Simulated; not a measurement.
Results of a calculation; reference values are marked as such.
U XXV, 68 electrons, occupied as [Xe] 4f14 (the NIST ground configuration). Code: a radial shooting solver on a logarithmic mesh with Libxc functionals. Model: Dirac Kohn-Sham, PBE, spin-unpolarised, spherical densities, point nucleus.

Radial electron density D(r) = 4 pi r^2 rho(r):

```
   r/bohr * D(r) (the largest magnitude, 174, reaches the edge; | marks zero)
 0.000547 |  *
0.0007122 |    *
0.0009274 |      *
 0.001208 |        *
 0.001572 |            *
 0.002048 |                 *
 0.002666 |                      *
 0.003444 |                            *
 0.004485 |                                   *
 0.005839 |                                        *
 0.007604 |                                            *
 0.009901 |                                            *
  0.01289 |                                         *
  0.01679 |                                       *
  0.02186 |                                        *
  0.02846 |                                               *
  0.03706 |                                                      *
  0.04826 |                                                      *
  0.06284 |                                              *
  0.08118 |                                             *
   0.1057 |                                                    *
   0.1376 |                                                  *
   0.1792 |                                    *
   0.2334 |                                 *
   0.3039 |                                     *
   0.3957 |                          *
   0.5152 |             *
   0.6709 |       *
   0.8736 |  *
    1.138 *
    1.481 *
    1.929 *
```

D(r) has 4 maxima, at r = 0.00878, 0.0418, 0.118, 0.292 bohr, and minima at 0.0180, 0.0743, 0.210 bohr, inside which lie 2.07, 10.88, 30.25 electrons.

The run behind this needed 0.14 s (wall time) on one thread (processor not recorded).
